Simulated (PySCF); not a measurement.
**H5AlBSi (charge -1, multiplicity 1)**

Level of theory: B3LYP-D3(BJ)/def2-TZVPD (PySCF 2.14.0). In this run the bonds changed from the drawn structure [BH2][Al-][SiH3].

- HOMO = -0.03 eV
- total energy = -559.8624 Ha
- cost = roughly 30 core-seconds

```xyz
8

B      1.0095     0.1418     0.0359
Al     1.5261    -1.4077     1.3040
Si    -0.9281     0.1823    -0.3790
H      1.5735     1.2124     0.0359
H      1.5852    -0.6791    -0.7204
H     -1.7196     1.0918     0.5224
H     -1.4191     0.6032    -1.7477
H     -1.6275    -1.1447    -0.2147
```
Charge -1, spin multiplicity 1.
